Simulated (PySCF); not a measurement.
Compound: C₃H₅F₂O₂Si (doublet state).
Numbering: `[F:1][CH:2]([F:3])[O:4]/[CH:5]=[C:6]\[O:7][SiH3:8]` (hydrogens: H9 on C2; H10 on C5; H11, H12, H13 on Si8)

Structure used (GFN2-xTB), in Å, numbered top down from 1:
```
atom  x, y, z in Å
F1    -0.8979    0.6110   -1.8282
C2    -1.7571    0.0998   -0.8983
F3    -2.6387    1.0793   -0.6454
O4    -1.1245   -0.2191    0.2402
C5    -0.4304   -1.4726    0.2021
C6     0.8703   -1.4884    0.3316
O7     1.7932   -0.6348    0.5483
Si8    1.8417    1.0067    0.8357
H9    -2.2885   -0.7410   -1.3865
H10   -1.0501   -2.3353    0.0307
H11    3.2727    1.1008    1.0865
H12    1.3992    1.6929   -0.3709
H13    1.0057    1.3011    1.9931
```

The hyperfine couplings belong to this conformer and change with its torsions.

Level of theory: UKS B3LYP, pcH-1 on C F H O Si, non-relativistic, mean-field spin-orbit, GIAO (PySCF). Geometry: GFN2-xTB, one conformer, isolated molecule. Couplings are sensitive to structure, and on GFN2-xTB geometries they can be far from those on DFT ones. The SCF solution wasn't tested for stability.

Computed for the main isotopes (class means, splittings of 0.05 mT or more): g = 2.0025; H10 1H +16.4 MHz (0.58 mT); F1/F3 19F +8.1 MHz (0.29 mT); H11/H12/H13 1H +2.8 MHz (0.10 mT); 24 first-order lines, 1.47 mT wide.

Q: What changes when 1H at H10 is replaced by 2H?

A: At a fixed geometry a is proportional to g_N: 0.85744/5.58569 = 0.1535, so a goes from +16.4 to +2.5 MHz (0.090 mT). The spin goes from 1/2 to 1, so the 1:1 doublet becomes a 1:1:1 triplet. The spectrum then has 36 first-order lines over 1.06 mT.

Lines closer than 0.012 mT are merged, which leaves 18.

```json
{"offset from centre (mT)": "-0.53", "relative intensity": "1"}
{"offset from centre (mT)": "-0.43", "relative intensity": "4"}
{"offset from centre (mT)": "-0.34", "relative intensity": "4"}
{"offset from centre (mT)": "-0.33", "relative intensity": "3"}
{"offset from centre (mT)": "-0.24", "relative intensity": "8"}
{"offset from centre (mT)": "-0.23", "relative intensity": "1"}
{"offset from centre (mT)": "-0.14", "relative intensity": "12"}
{"offset from centre (mT)": "-0.05", "relative intensity": "9"}
{"offset from centre (mT)": "-0.04", "relative intensity": "6"}
{"offset from centre (mT)": "+0.05", "relative intensity": "13"}
{"offset from centre (mT)": "+0.06", "relative intensity": "2"}
{"offset from centre (mT)": "+0.14", "relative intensity": "12"}
{"offset from centre (mT)": "+0.24", "relative intensity": "6"}
{"offset from centre (mT)": "+0.25", "relative intensity": "3"}
{"offset from centre (mT)": "+0.34", "relative intensity": "6"}
{"offset from centre (mT)": "+0.35", "relative intensity": "1"}
{"offset from centre (mT)": "+0.43", "relative intensity": "4"}
{"offset from centre (mT)": "+0.53", "relative intensity": "1"}
```

Q: Give position and intensity of the satellites from 13C at C6.

A: a = +462.8 MHz, or 16.51 mT in magnitude, and I = 1/2, so to first order each main line has two satellites, at ±8.26 mT. The isotope's abundance is about 1.07 %, shared among 2 lines, so each has 0.54 % of the main line's intensity. At 340 mT second-order shifts move them to lower field by up to 0.20 mT.

Q: Give position and intensity of the satellites from 13C at C5.

A: a = +153.6 MHz, or 5.48 mT in magnitude, and I = 1/2, so to first order each main line has two satellites, at ±2.74 mT. The isotope's abundance is about 1.07 %, shared among 2 lines, so each has 0.54 % of the main line's intensity.

Class means assume fast exchange of nuclei equivalent by connectivity; if that motion is slow, each nucleus keeps its own coupling. The three 1H nuclei of mean +2.8 MHz run from -2.9 to 8.0 MHz in the frozen geometry. The 19F value of +8.1 MHz is a mean of couplings from -3.1 to 19.3 MHz in this one geometry, not an average over conformers.

On one thread, Arm Neoverse V2 (aarch64) (shared host), this took 62 s (grids of density and orbitals included) and 1.0 GiB of memory at its peak.
